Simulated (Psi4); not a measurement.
C₂H₆ClGe, charge +1, singlet, geometry from GFN2-xTB (a state made from the parent by changing its charge). Base run: Psi4 with PBE0/6-31G*.

Here is a job for Psi4.
```
memory 2 GB

molecule mol {
1 1
C    -1.619831   -1.349669    0.287599
Ge    0.036458   -0.261584    0.064994
C     1.928499   -0.859630    0.263586
Cl   -0.239774    1.716982   -0.428055
H    -1.589496   -1.878934    1.241421
H    -1.675737   -2.085214   -0.517536
H    -2.487493   -0.689192    0.247637
H     2.590702   -0.068295   -0.091352
H     2.129092   -1.065275    1.317156
H     2.090406   -1.775304   -0.307328
}

set {
  basis 6-31g*
  reference rks
}

energy('pbe0')
print_variables()
```

The base run was repeated with changes; each row names its change, and settings that it needs were set with it.

```json
[
 {"change": "base", "E (Eh)": "-2615.84673", "core-seconds (rough)": "10"},
 {"change": "functional = bp86", "E (Eh)": "-2616.80143", "core-seconds (rough)": "8"},
 {"change": "functional = cam-b3lyp", "E (Eh)": "-2616.46835", "core-seconds (rough)": "10"},
 {"change": "functional = pbe", "E (Eh)": "-2615.87544", "core-seconds (rough)": "8"},
 {"change": "functional = revpbe", "E (Eh)": "-2616.22920", "core-seconds (rough)": "10"},
 {"change": "functional = b97m-v", "E (Eh)": "-2615.97715", "core-seconds (rough)": "200"},
 {"change": "functional = hse06", "E (Eh)": "-2615.86523", "core-seconds (rough)": "30"},
 {"change": "functional = wb97m-v", "E (Eh)": "-2616.21880", "core-seconds (rough)": "200"},
 {"change": "functional = svwn", "E (Eh)": "-2612.43863", "core-seconds (rough)": "6"},
 {"change": "functional = pw6b95", "E (Eh)": "-2617.79870", "core-seconds (rough)": "20"},
 {"change": "functional = r2scan", "E (Eh)": "-2616.39114", "core-seconds (rough)": "20"},
 {"change": "functional = wb97x", "E (Eh)": "-2616.42811", "core-seconds (rough)": "10"},
 {"change": "functional = m06", "E (Eh)": "-2616.23564", "core-seconds (rough)": "20"}
]
```

Totals shift with the method and basis; they matter in differences.
